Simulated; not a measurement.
Values are calculated unless marked as measured or tabulated.
Species: Ra II. Configuration: [Rn] 7s1. Level of theory: Dirac Kohn-Sham, PBE, spin-unpolarised, spherical densities, point nucleus (a radial shooting solver on a logarithmic mesh with Libxc functionals).

Normalised radial functions P(r) = r R(r) (large component), r in bohr:

r           5d3/2    6p3/2    6d5/2
0.001743   0.0002   0.0025   0.0000
0.0024     0.0004   0.0045   0.0000
0.003305   0.0007   0.0079   0.0001
0.004552   0.0016   0.0137   0.0002
0.006268   0.0034   0.0232   0.0005
0.008632   0.0072   0.0381   0.0012
0.01189    0.0154   0.0599   0.0027
0.01637    0.0323   0.0884   0.0061
0.02254    0.0655   0.1187   0.0131
0.03105    0.1255   0.1372   0.0263
0.04275    0.2209   0.1194   0.0482
0.05888    0.3420   0.0414   0.0773
0.08108    0.4338  -0.0876   0.1018
0.1126     0.3776  -0.1870   0.0936
0.155      0.0699  -0.1217   0.0251
0.2135    -0.3960   0.1134  -0.0865
0.294     -0.6322   0.2704  -0.1491
0.4048    -0.2659   0.0759  -0.0655
0.5575     0.5364  -0.3097   0.1270
0.7678     1.1191  -0.3684   0.2432
1.057      1.0546   0.0891   0.1317
1.456      0.5946   0.6343  -0.1574
2.005      0.2053   0.7934  -0.4404
2.761      0.0401   0.5533  -0.5650
3.803      0.0038   0.2359  -0.5064
5.237      0.0001   0.0584  -0.3332
7.212      0.0000   0.0072  -0.1494
9.932      0.0000   0.0003  -0.0392
13.68      0.0000   0.0000  -0.0050

5d3/2: eigenvalue -77.786 eV, 2 radial nodes at r = 0.163, 0.454 bohr, <r> = 0.979 bohr, 90 % of the charge inside 1.44 bohr. 6p3/2: eigenvalue -20.679 eV, 4 radial nodes at r = 0.0658, 0.186, 0.431, 1.01 bohr, <r> = 2.16 bohr, 90 % of the charge inside 3.13 bohr. 6d5/2 (empty): eigenvalue -5.971 eV, 3 radial nodes at r = 0.167, 0.455, 1.24 bohr, <r> = 3.65 bohr, 90 % of the charge inside 5.60 bohr.

Time and hardware: the calculation behind this took 0.24 s on one thread (processor not recorded).
